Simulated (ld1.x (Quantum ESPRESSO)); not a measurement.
Pseudopotential generation for gallium: PAW, LDA (PZ), scalar-relativistic.

ld1.x (Quantum ESPRESSO) 7.5 was run on this input:

```
&input
   title='Ga', zed=31., rel=1, dft='PZ', iswitch=3,
   config='[Ar] 3d10 4s1.5 4p1.5',
   nld=3, rlderiv=2.25, eminld=-9.0, emaxld=5.0, deld=0.04
 /
 &inputp
   pseudotype=3, lpaw=.true., tm=.true., lloc=-2, rcloc=1.25,
   nlcc=.true., new_core_ps=.true., rcore=0.55,
   which_augfun='PSQ', rmatch_augfun_nc=.true.,
   file_pseudopw='Ga.UPF', file_wfcaegen='ae.wfc', file_wfcncgen='nc.wfc', file_beta='beta', file_chi='chi', file_wfcusgen='us.wfc'
 /
6
4S  1  0   1.50   0.00  1.65  2.05  0.0
4S  1  0   0.00   3.95  1.65  2.05  0.0
3P  2  1   6.00   0.00  1.05  1.35  0.0
4P  3  1   1.50   0.00  1.05  1.35  0.0
3D  3  2  10.00   0.00  0.90  1.15  0.0
3D  3  2   0.00  -0.45  0.90  1.15  0.0
 &test
   configts(1)='3p6 3d10 4s1.5 4p1.5'
 /
```

Command:

```bash
ld1.x < Ga.in > Ga.out
```

The program printed (shortened: banner, matrices, multipoles, cross overlaps and the repeated all-electron block are left out):

```
Program LD1 v.7.5
     --------------------------- All-electron run ----------------------------

     Ga
     scalar relativistic calculation

     atomic number is 31.00
     dft =PZ   lsd =0 sic =0 latt =0  beta=0.20 tr2=1.0E-14
     Exchange-correlation= PZ
                           (   1   1   0   0   0   0   0)
     mesh =1205 r(mesh) = 101.09016 a.u. xmin = -7.00 dx = 0.01250
     1 Ry =  13.60569312 eV, c = 137.03599908

     n l     nl                  e(Ry)          e(Ha)          e(eV)
     1 0     1S 1( 2.00)      -750.5452      -375.2726    -10211.6881
     2 0     2S 1( 2.00)       -92.6831       -46.3415     -1261.0177
     2 1     2P 1( 6.00)       -80.7874       -40.3937     -1099.1687
     3 0     3S 1( 2.00)       -10.9085        -5.4543      -148.4182
     3 1     3P 1( 6.00)        -7.3235        -3.6617       -99.6408
     3 2     3D 1(10.00)        -1.4967        -0.7483       -20.3634
     4 0     4S 1( 1.50)        -0.7168        -0.3584        -9.7521
     4 1     4P 1( 1.50)        -0.2305        -0.1153        -3.1368

     final scf error:  7.0E-15 reached in  24 iterations

     Etot =   -3881.996589 Ry,   -1940.998295 Ha,  -52817.254299 eV

     Ekin =    3946.474701 Ry,    1973.237350 Ha,   53694.523699 eV
     Encl =   -9359.096448 Ry,   -4679.548224 Ha, -127336.994176 eV
     Eh   =    1675.761799 Ry,     837.880900 Ha,   22799.900787 eV
     Exc  =    -145.136642 Ry,     -72.568321 Ha,   -1974.684608 eV

     normalization and overlap integrals

     s(1S/1S) =  1.000000  <r> =   0.0487  <r2> =    0.0032  r(max) =   0.0319
     s(2S/2S) =  1.000000  <r> =   0.2182  <r2> =    0.0562  r(max) =   0.1833
     s(2P/2P) =  1.000000  <r> =   0.1909  <r2> =    0.0447  r(max) =   0.1464
     s(3S/3S) =  1.000000  <r> =   0.6531  <r2> =    0.4929  r(max) =   0.5647
     s(3P/3P) =  1.000000  <r> =   0.6799  <r2> =    0.5458  r(max) =   0.5647
     s(3D/3D) =  1.000000  <r> =   0.8092  <r2> =    0.8586  r(max) =   0.5305
     s(4S/4S) =  1.000000  <r> =   2.3028  <r2> =    6.1650  r(max) =   1.8748
     s(4P/4P) =  1.000000  <r> =   3.2681  <r2> =   12.8207  r(max) =   2.4683

     ------------------------ End of All-electron run ------------------------

     --------------------- Generating PAW atomic setup --------------------

      Generating local potential from pseudized AE potential:
      Matching radius rcloc =   1.2500
      Enforcing V''(0)=0 (lloc=-2)

      Local pseudo, rcloc= 1.241 Estimated cut-off energy=    20.56 Ry

      Computing core charge for nlcc:

       r > 0.55 : true rho core
      Core charge pseudized with two Bessel functions
      Integrated core pseudo-charge :   2.88
      Wfc-us  4S rcutus= 2.046  Estimated cut-off energy=    10.90 Ry
      Wfc-us  4S rcutus= 2.046  Estimated cut-off energy=    23.10 Ry
      Wfc-us  3P rcutus= 1.338  Estimated cut-off energy=    48.40 Ry
      Wfc-us  4P rcutus= 1.338  Estimated cut-off energy=    92.01 Ry
      Wfc-us  3D rcutus= 1.151  Estimated cut-off energy=    87.90 Ry
      Wfc-us  3D rcutus= 1.151  Estimated cut-off energy=    99.49 Ry

     Required augmentation: PSQ   radius:    2.050000

     Q pseudized with Bessel functions
     Expected ecutrho=     501.5124 due to l1=  2   l2=  2

     Estimated PAW energy = -504.764773 Ryd

     ------------------- End of pseudopotential generation -------------------

     Computing logarithmic derivative in   2.24742
     Computing logarithmic derivative in   2.24742
     Computing the partial wave expansion
     R is outside the sphere for l=    0 j= 0.00
     R is outside the sphere for l=    0 j= 0.00
     R is outside the sphere for l=    1 j= 0.00
     R is outside the sphere for l=    1 j= 0.00
     R is outside the sphere for l=    2 j= 0.00
     R is outside the sphere for l=    2 j= 0.00

     ---------------------- Testing the pseudopotential ----------------------

     Ga
     scalar relativistic calculation

     atomic number is 31.00   valence charge is 19.00
     dft = SLA  PZ   NOGX NOGC   lsd =0 sic =0 latt =0  beta=0.20 tr2=1.0E-14
     mesh =1205 r(mesh) = 101.09016 xmin = -7.00 dx = 0.01250

     n l     nl             e AE (Ry)        e PS (Ry)    De AE-PS (Ry)
     2 1     3P   1( 6.00)       -7.32347       -7.32345       -0.00002
     3 2     3D   1(10.00)       -1.49668       -1.49667       -0.00000
     1 0     4S   1( 1.50)       -0.71677       -0.71677        0.00000
     3 1     4P   1( 1.50)       -0.23055       -0.23054       -0.00001

     eps = 9.4E-17  iter =  6

     Etot =   -3881.996589 Ry,   -1940.998295 Ha,  -52817.254299 eV
     Etotps =  -504.764826 Ry,    -252.382413 Ha,   -6867.675316 eV

     Ekin =     490.087589 Ry,     245.043794 Ha,    6667.981335 eV
     Encl =   -1206.352735 Ry,    -603.176368 Ha,  -16413.265111 eV
     Ehrt =     356.637004 Ry,     178.318502 Ha,    4852.293638 eV
     Ecxc =    -145.136684 Ry,     -72.568342 Ha,   -1974.685179 eV
     (Ecc =      -4.945849 Ry,      -2.472925 Ha,     -67.291710 eV)

     ---------------------- End of pseudopotential test ----------------------
```

Generation and configuration tests took about 0.92 s on one core of a shared server CPU.

Transferability test of the new file with ld1.x, input:

```
&input
   title='Ga', zed=31., rel=1, dft='PZ', iswitch=2,
   config='[Ar] 3d10 4s1.5 4p1.5'
 /
 &test
   file_pseudo='Ga.UPF', nconf=10,
   configts(1)='3p6 3d10 4s1.5 4p1.5',
   configts(2)='3p6 3d10 4s2 4p1',
   configts(3)='3p6 3d10 4s2 4p0',
   configts(4)='3p6 3d10 4s1 4p0',
   configts(5)='3p6 3d9 4s0 4p0',
   configts(6)='3p6 3d10 4s1 4p2',
   configts(7)='3p5 3d10 4s2 4p1',
   configts(8)='3p6 3d10 4s0 4p0',
   configts(9)='3p6 3d10 4s1.5 4p1.5', lsdts(9)=1,
   configts(10)='3p6 3d10 4s2 4p1', lsdts(10)=1
 /
```

```bash
ld1.x < Ga.test.in > Ga.test.out
```

Pseudopotential blocks of its output, shortened (energy terms left out):

```
     ---------------------- Testing the pseudopotential ----------------------

     n l     nl             e AE (Ry)        e PS (Ry)    De AE-PS (Ry)
     2 1     3P   1( 6.00)       -7.32347       -7.32345       -0.00002
     3 2     3D   1(10.00)       -1.49668       -1.49667       -0.00000
     1 0     4S   1( 1.50)       -0.71677       -0.71677        0.00000
     3 1     4P   1( 1.50)       -0.23055       -0.23054       -0.00001

     eps = 1.1E-16  iter =  6

     Etot =   -3881.996589 Ry,   -1940.998295 Ha,  -52817.254298 eV
     Etotps =  -504.764826 Ry,    -252.382413 Ha,   -6867.675316 eV

     ---------------------- End of pseudopotential test ----------------------
```

The test run then stopped with an error in new_paw_hamiltonian: “negative rho”.
